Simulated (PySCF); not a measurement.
## A survey of 15N NMR shifts

[PySCF: shieldings: GIAO PBE0/pcSseg-1; geometry: GFN2-xTB; relativity neglected; no solvent model; single conformer; rapidly exchanging positions averaged]

Shieldings were converted by a linear fit to measured shifts: 15N: δ = -148.07 − 0.921σ (rms 6.3 ppm, 71 shifts vs CH3NO2, solution or neat liquid). Occasional misses reach two or three times the rms, and more in compound classes unlike the fitted ones.

Q: Give the 15N shifts of `CC(C)c1ccsn1`, `[H]/N=C(/CN)CCS[SiH3]`, `CC(C)(C)n1cc(F)nn1`, `CC(C)Cn1cc(F)nn1`.

A: 
```
                                                          compound                              environment  δ (ppm)
                                                      CC(C)c1ccsn1       pyridine-type nitrogen of an azole    -91.0
       [H]/[N:1]=[C:2](/[CH2:3][NH2:4])[CH2:5][CH2:6][S:7][SiH3:8]                       N1: imine nitrogen    -94.7
       [H]/[N:1]=[C:2](/[CH2:3][NH2:4])[CH2:5][CH2:6][S:7][SiH3:8]                       N4: amine nitrogen   -366.3
[CH3:1][C:2]([CH3:3])([CH3:4])[n:5]1[cH:6][c:7]([F:8])[n:9][n:10]1  N10: pyridine-type nitrogen of an azole    -40.4
[CH3:1][C:2]([CH3:3])([CH3:4])[n:5]1[cH:6][c:7]([F:8])[n:9][n:10]1   N9: pyridine-type nitrogen of an azole    -61.9
[CH3:1][C:2]([CH3:3])([CH3:4])[n:5]1[cH:6][c:7]([F:8])[n:9][n:10]1           N5: pyrrole-type ring nitrogen   -131.1
 [CH3:1][CH:2]([CH3:3])[CH2:4][n:5]1[cH:6][c:7]([F:8])[n:9][n:10]1  N10: pyridine-type nitrogen of an azole    -37.2
 [CH3:1][CH:2]([CH3:3])[CH2:4][n:5]1[cH:6][c:7]([F:8])[n:9][n:10]1   N9: pyridine-type nitrogen of an azole    -61.0
 [CH3:1][CH:2]([CH3:3])[CH2:4][n:5]1[cH:6][c:7]([F:8])[n:9][n:10]1           N5: pyrrole-type ring nitrogen   -149.0
```

Q: Order these by 15N shift, lowest first.
A. CC(=S)C1=CCNC1
B. N#C[C@]12C=C[C@@]1(C(F)(F)F)C=C2
C. C=C[C@@H](C)Nc1ccoc1
D. C[C@@H](S)[C@H]1C[C@@H]1C#N
E. CC(=O)NC1=CCC=CC1

A: A (-354.1 ppm, amine nitrogen), C (-314.2 ppm, aniline-type nitrogen), E (-243.9 ppm, amide-type nitrogen), D (-126.4 ppm, nitrile nitrogen), B (-100.4 ppm, nitrile nitrogen).

Run times: 9 timed runs behind this (PBE0/pcSseg-1 NMR shielding; inputs of 16 to 21 atoms) took 23 s to 2.4 min of wall time each (median 44 s), on one thread of Intel Xeon Platinum 8488C (where recorded). Some hosts were shared, so the times are rough.
